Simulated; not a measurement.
Born–Oppenheimer molecular dynamics of Cl2GeH4 (7 atoms, charge 0, multiplicity 1). It starts at the highest image of a converged band. Of that band: Neighbouring images differ by up to 1.9 eV, so the band resolves the path poorly. A vibrational analysis at the climbing image gives one clearly imaginary mode, 1104i cm⁻¹: a first-order saddle point.

Method: RKS PBE0-D4/def2-SVP.

| Quantity | Value |
| --- | --- |
| ensemble | NVE (velocity Verlet) |
| time step | 0.5 fs |
| steps asked | 200 |
| starting velocities drawn for | 100 K |
| seed | 3423 |

Frames 2.5 fs apart, positions in Å.

Velocities at 60 fs (Å/ps):

```
Ge 5.95 3.73 2.79
H -67.01 -16.03 63.15
Cl -0.86 -3.35 -5.47
H 1.68 2.66 4.21
H -21.27 -16.30 -16.56
Cl -6.58 -2.97 -3.61
H -80.12 -16.59 67.35
```

```xyz
7
Properties=species:S:1:pos:R:3 time_fs=60 energy_less_start_eV=-1.443 T=2333
Ge 0.399 0.311 0.043
H -3.056 -0.558 3.871
Cl 2.026 -0.220 -1.293
H -0.690 0.536 -0.995
H 0.076 -0.838 1.010
Cl 1.245 1.589 1.248
H -2.571 0.017 4.045
7
Properties=species:S:1:pos:R:3 time_fs=62.5 energy_less_start_eV=-1.338 T=2171
Ge 0.414 0.319 0.049
H -3.222 -0.596 4.030
Cl 2.024 -0.229 -1.307
H -0.695 0.562 -0.977
H 0.020 -0.882 0.959
Cl 1.230 1.585 1.242
H -2.773 -0.026 4.212
7
Properties=species:S:1:pos:R:3 time_fs=65 energy_less_start_eV=-1.333 T=2162
Ge 0.426 0.322 0.051
H -3.399 -0.649 4.183
Cl 2.022 -0.238 -1.321
H -0.710 0.627 -0.944
H -0.031 -0.920 0.889
Cl 1.220 1.590 1.242
H -2.963 -0.055 4.385
7
Properties=species:S:1:pos:R:3 time_fs=67.5 energy_less_start_eV=-1.439 T=2326
Ge 0.436 0.321 0.051
H -3.574 -0.698 4.337
Cl 2.020 -0.247 -1.334
H -0.723 0.725 -0.893
H -0.068 -0.941 0.805
Cl 1.213 1.602 1.249
H -3.155 -0.087 4.556
7
Properties=species:S:1:pos:R:3 time_fs=70 energy_less_start_eV=-1.620 T=2606
Ge 0.444 0.315 0.046
H -3.740 -0.734 4.497
Cl 2.017 -0.256 -1.348
H -0.724 0.848 -0.826
H -0.086 -0.952 0.719
Cl 1.210 1.621 1.263
H -3.357 -0.132 4.722
7
Properties=species:S:1:pos:R:3 time_fs=72.5 energy_less_start_eV=-1.802 T=2888
Ge 0.450 0.307 0.038
H -3.915 -0.786 4.650
Cl 2.015 -0.266 -1.361
H -0.707 0.982 -0.749
H -0.091 -0.967 0.648
Cl 1.210 1.647 1.282
H -3.549 -0.162 4.895
7
Properties=species:S:1:pos:R:3 time_fs=75 energy_less_start_eV=-1.925 T=3078
Ge 0.455 0.296 0.028
H -4.089 -0.834 4.804
Cl 2.012 -0.275 -1.373
H -0.671 1.112 -0.670
H -0.089 -0.999 0.602
Cl 1.213 1.677 1.307
H -3.742 -0.195 5.066
7
Properties=species:S:1:pos:R:3 time_fs=77.5 energy_less_start_eV=-1.962 T=3135
Ge 0.459 0.285 0.015
H -4.254 -0.868 4.964
Cl 2.008 -0.284 -1.386
H -0.619 1.220 -0.600
H -0.081 -1.040 0.578
Cl 1.218 1.710 1.334
H -3.943 -0.242 5.231
7
Properties=species:S:1:pos:R:3 time_fs=80 energy_less_start_eV=-1.929 T=3085
Ge 0.461 0.273 0.002
H -4.428 -0.918 5.118
Cl 2.004 -0.293 -1.398
H -0.560 1.292 -0.549
H -0.064 -1.070 0.568
Cl 1.224 1.744 1.364
H -4.137 -0.273 5.403
7
Properties=species:S:1:pos:R:3 time_fs=82.5 energy_less_start_eV=-1.867 T=2988
Ge 0.464 0.262 -0.012
H -4.601 -0.966 5.272
Cl 2.000 -0.301 -1.411
H -0.508 1.323 -0.528
H -0.039 -1.077 0.567
Cl 1.232 1.777 1.394
H -4.331 -0.307 5.573
7
Properties=species:S:1:pos:R:3 time_fs=85 energy_less_start_eV=-1.811 T=2902
Ge 0.466 0.252 -0.025
H -4.767 -0.998 5.434
Cl 1.996 -0.310 -1.423
H -0.475 1.321 -0.545
H -0.010 -1.064 0.575
Cl 1.239 1.809 1.425
H -4.532 -0.356 5.737
7
Properties=species:S:1:pos:R:3 time_fs=87.5 energy_less_start_eV=-1.770 T=2838
Ge 0.469 0.242 -0.038
H -4.939 -1.047 5.588
Cl 1.992 -0.318 -1.435
H -0.471 1.290 -0.601
H 0.014 -1.047 0.597
Cl 1.247 1.839 1.455
H -4.726 -0.389 5.908
```

Of the whole run (100 fs, mean temperature of the second half 2704 K): The conserved energy stayed within 0.058 meV per atom of its start (net change -0.00071 meV per atom), so the integration is sound. The kinetic energy rose, since the run started high on the potential surface and went downhill. It ends in pieces (Cl2GeH2 + H2), so much of that is their flight and rotation, not heat. A run of 0.1 ps of so small a system gives no equilibrium averages. The orbitals stay closed-shell, which can raise the energy where a bond breaks towards radicals; this wasn't checked here.

Time of the run: 6.6 min on 2 threads of Arm Neoverse V2 (shared host), peak memory 0.18 GiB.
